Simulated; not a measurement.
## Which is lower?

The two ends of one reaction step of CH6ClFSi, singlet (PBE0-D4/def2-TZVP).

A:

```tsv
atom	x (Å)	y (Å)	z (Å)
Si1	-2.0845	0.9002	-0.2705
F2	-1.6039	-0.6029	-0.4659
H3	-2.5751	1.3998	-1.5690
H4	-3.1035	0.9235	0.7959
Cl5	-0.4965	2.0312	0.3125
H6	1.0097	-1.3456	-0.0564
C7	1.9731	-0.9319	0.2392
H8	1.8915	-0.5041	1.2381
H9	2.2623	-0.1512	-0.4640
H10	2.7269	-1.7190	0.2402
```

B:

Si1  (-0.513, 0.784, -0.128)
F2  (-0.898, -2.570, -0.369)
H3  (-0.851, 0.951, -1.559)
H4  (-1.517, -0.142, 0.485)
Cl5  (-0.791, 2.594, 0.804)
H6  (-1.317, -1.859, 0.053)
C7  (1.209, 0.160, 0.140)
H8  (1.424, 0.061, 1.205)
H9  (1.938, 0.843, -0.300)
H10  (1.317, -0.822, -0.330)
(Å)

Program: an electronic-structure code. Basis: def2-TZVPP. Cores are frozen in the correlated methods. B3LYP uses VWN-RPA correlation.

Which structure is lower at CCSD(T), and by how much? (An estimate is asked for; the value comes from the calculation.)

Computed: A, by 31.83 kcal/mol (electronic energy, against the other). By their contacts, A is a complex of SiH₂ClF ([F][SiH2][Cl]) + CH₄ and B is a complex of CH₅ClSi ([CH3][SiH2][Cl]) + HF.

All methods give the same order:

```csv
method,E(B) − E(A) (kcal/mol)
SPW92,26.60
PBE-D4,28.66
BLYP-D4,32.03
r2SCAN-D4,32.09
B97M-V,33.08
PBE0-D4,29.39
B3LYP-D4,32.55
r2SCAN0-D4,31.89
BHLYP-D4,34.01
CAM-B3LYP-D4,33.39
wB97X-V,32.03
wB97M-V,31.74
B2PLYP,33.42
PBE-QIDH,30.90
RPA on PBE,32.58
HF,38.10
MP2,31.81
CCSD,32.61
CCSD(T),31.83
```

The T1 diagnostic stays at or below 0.010.

Labels in which every atom is bracketed show which atoms are joined, not bond orders.

For scale, one of the runs: CCSD(T)/def2-TZVPP, 230 basis functions, launched by `dft run in.yaml --threads 3 --pin off --events-out ev --progress --plain --max-ram 6092MiB`. Hardware: 3 CPU threads of an Intel Xeon, shared host. Wall time 52 s; peak host memory 4.1 GiB.
